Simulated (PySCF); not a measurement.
Isomers of C6H14ClFSi, mass 168.054 u with the commonest isotopes. The calculation used PBE0/pcSseg-1 in PySCF (dipole) on a GFN2-xTB geometry, gas phase. One conformer each, none proved a minimum here; rigid rotors.

Question: Order these by rotational constant C, largest first.
A. `[CH3:1][C@@H:2]([CH2:3][C:4]([CH3:5])([CH3:6])[F:7])[SiH2:8][Cl:9]` with C1–C2–C3–C4 180°, C2–C3–C4–C5 53°, C1–C2–Si8–Cl9 42°
B. `[CH3:1][CH:2]([CH3:3])[C@@:4]([SiH3:5])([CH2:6][F:7])[CH2:8][Cl:9]` with C1–C2–C4–Si5 79°, C2–C4–C6–F7 -162°, C2–C4–C8–Cl9 -59°
C. `[CH3:1][CH2:2][Si@@H:3]([F:4])[CH2:5][C@@H:6]([CH3:7])[CH2:8][Cl:9]` with C1–C2–Si3–F4 174°, C2–Si3–C5–C6 -152°, Si3–C5–C6–C7 178°, C5–C6–C8–Cl9 -55°
D. `[CH3:1][CH2:2][C@@:3]([CH3:4])([SiH3:5])[C@@:6]([CH3:7])([F:8])[Cl:9]` with C1–C2–C3–C4 -179°, C2–C3–C6–C7 169°
E. `[CH3:1][CH2:2][C@@H:3]([F:4])[CH2:5][C@@H:6]([CH3:7])[SiH2:8][Cl:9]` with C1–C2–C3–F4 62°, C2–C3–C5–C6 175°, C3–C5–C6–C7 -71°, C5–C6–Si8–Cl9 161°

Answer: D (870.9 MHz), B (764.2 MHz), C (553.0 MHz), A (530.8 MHz), E (448.9 MHz).

Question: Order these by out-of-plane moment Σ m c² = (Ia + Ib − Ic)/2, smallest first.
A. `[CH3:1][CH2:2][C@@:3]([CH3:4])([SiH3:5])[C@@:6]([CH3:7])([F:8])[Cl:9]` with C1–C2–C3–C4 -179°, C2–C3–C6–C7 169°
B. `[CH3:1][CH:2]([CH3:3])[C@@:4]([SiH3:5])([CH2:6][F:7])[CH2:8][Cl:9]` with C1–C2–C4–Si5 79°, C2–C4–C6–F7 -162°, C2–C4–C8–Cl9 -59°
C. `[CH3:1][CH2:2][Si@@H:3]([F:4])[CH2:5][C@@H:6]([CH3:7])[CH2:8][Cl:9]` with C1–C2–Si3–F4 174°, C2–Si3–C5–C6 -152°, Si3–C5–C6–C7 178°, C5–C6–C8–Cl9 -55°
D. `[CH3:1][CH2:2][C@@H:3]([F:4])[CH2:5][C@@H:6]([CH3:7])[SiH2:8][Cl:9]` with C1–C2–C3–F4 62°, C2–C3–C5–C6 175°, C3–C5–C6–C7 -71°, C5–C6–Si8–Cl9 161°
E. `[CH3:1][C@@H:2]([CH2:3][C:4]([CH3:5])([CH3:6])[F:7])[SiH2:8][Cl:9]` with C1–C2–C3–C4 180°, C2–C3–C4–C5 53°, C1–C2–Si8–Cl9 42°

Answer: D (44.33 u·Å²), E (65.25 u·Å²), C (137.07 u·Å²), B (140.82 u·Å²), A (141.83 u·Å²).

Question: Order these by radius of gyration √(Σ m r²/M), largest first.
A. `[CH3:1][CH:2]([CH3:3])[C@@:4]([SiH3:5])([CH2:6][F:7])[CH2:8][Cl:9]` with C1–C2–C4–Si5 79°, C2–C4–C6–F7 -162°, C2–C4–C8–Cl9 -59°
B. `[CH3:1][CH2:2][C@@:3]([CH3:4])([SiH3:5])[C@@:6]([CH3:7])([F:8])[Cl:9]` with C1–C2–C3–C4 -179°, C2–C3–C6–C7 169°
C. `[CH3:1][CH2:2][C@@H:3]([F:4])[CH2:5][C@@H:6]([CH3:7])[SiH2:8][Cl:9]` with C1–C2–C3–F4 62°, C2–C3–C5–C6 175°, C3–C5–C6–C7 -71°, C5–C6–Si8–Cl9 161°
D. `[CH3:1][C@@H:2]([CH2:3][C:4]([CH3:5])([CH3:6])[F:7])[SiH2:8][Cl:9]` with C1–C2–C3–C4 180°, C2–C3–C4–C5 53°, C1–C2–Si8–Cl9 42°
E. `[CH3:1][CH2:2][Si@@H:3]([F:4])[CH2:5][C@@H:6]([CH3:7])[CH2:8][Cl:9]` with C1–C2–Si3–F4 174°, C2–Si3–C5–C6 -152°, Si3–C5–C6–C7 178°, C5–C6–C8–Cl9 -55°

Answer: C (2.639 Å), E (2.501 Å), D (2.460 Å), A (2.185 Å), B (2.073 Å).

```tsv
SMILES	point group	Ia (u·Å²)	Ib (u·Å²)	Ic (u·Å²)	κ	μa (D)	μb (D)	μc (D)
C[C@@H](CC(C)(C)F)[SiH2]Cl	C1	230.46	852.15	952.13	-0.93	3.11	1.78	0.69
CC[Si@@H](F)C[C@@H](C)CCl	C1	317.25	870.80	913.92	-0.95	0.77	0.52	1.42
CC[C@@H](F)C[C@@H](C)[SiH2]Cl	C1	192.19	1022.30	1125.83	-0.96	2.98	1.86	0.32
CC[C@@](C)([SiH3])[C@@](C)(F)Cl	C1	354.16	509.81	580.32	-0.57	1.22	1.09	1.22
CC(C)[C@@]([SiH3])(CF)CCl	C1	407.40	535.57	661.33	-0.25	0.39	1.90	0.24
```

Time and hardware: 5 timed runs behind this (PBE0/pcSseg-1 NMR shielding; inputs of 23 atoms) took 77 s to 2.1 min of wall time each (median 97 s), on one thread of Arm Neoverse N1 or Arm Neoverse V1. The hosts were shared with other jobs.
